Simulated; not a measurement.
All-electron atom: Pu LIV in [Kr] 4d5. Method: scalar-relativistic Kohn-Sham, PBE, spin-polarised, spherical densities, finite nucleus; open shells are filled with parallel spins first (spin-orbit coupling, left out, can overturn this in heavy ions); Fermi nuclear charge, rms radius 5.8948 fm; computed with a radial shooting solver on a logarithmic mesh with Libxc functionals.

Local quantities along the radius. ELF = 1/(1 + alpha^2) is the electron localisation function; alpha = (tau - tau_W)/tau_unif compares the Pauli kinetic energy density with that of the uniform gas (summed over spins); r v_xc is r times the local exchange-correlation potential of spin up (hartree bohr); 4 pi r^2 rho is in e/bohr. tau is taken from the large components.

r (bohr)     ELF    alpha    r v_xc  4 pi r^2 rho
0.0006021  1.000  0.01716   -0.1426         12.63
0.0007654  1.000  0.01864   -0.1546         17.44
0.0009653  1.000  0.02054   -0.1694         23.59
0.001227   0.999  0.02319   -0.1887         31.88
0.00156    0.999  0.02687   -0.2128         42.47
0.001983   0.999  0.03212   -0.2418         55.57
0.002501   0.998  0.03959   -0.2743         70.55
0.003179   0.997  0.05147   -0.3121         87.86
0.004042   0.995  0.07078   -0.3529         105.6
0.005138   0.989   0.1041   -0.3948         121.6
0.006479   0.974   0.1628   -0.4337         132.7
0.008237   0.927   0.2797   -0.4688         136.8
0.01047    0.793   0.5108   -0.4961         133.0
0.01331    0.544   0.9156   -0.5156         124.6
0.01679    0.360    1.332   -0.5331         120.0
0.02134    0.366    1.317   -0.5825         128.4
0.02713    0.547   0.9099   -0.6929         152.2
0.03449    0.720   0.6239   -0.8106         178.2
0.04349    0.736   0.5984   -0.8840         183.9
0.05529    0.554   0.8973   -0.9031         162.9
0.07029    0.347    1.371   -0.9096         142.5
0.08936    0.472    1.057    -1.043         153.2
0.1127     0.713   0.6343    -1.200         169.8
0.1433     0.711   0.6380    -1.195         140.7
0.1821     0.329    1.430    -1.030         84.13
0.2315     0.332    1.419    -1.116         65.24
0.292      0.759   0.5638    -1.343         65.78
0.3712     0.797   0.5040    -1.202         40.03
0.4718     0.492    1.015   -0.7786         11.03
0.5998     0.058    4.027   -0.6073         1.199
0.7564     0.001    31.09   -0.2872       0.04843
0.9616     0.000    624.2  -0.06843     0.0004551

On this mesh the ELF has minima near r = 0.019, 0.070, 0.21 bohr, which separate the shells, and maxima near 0.039 (0.75), 0.13 (0.75), 0.33 (0.82).

Run time: the calculation behind this took 0.19 s on one thread (processor not recorded).
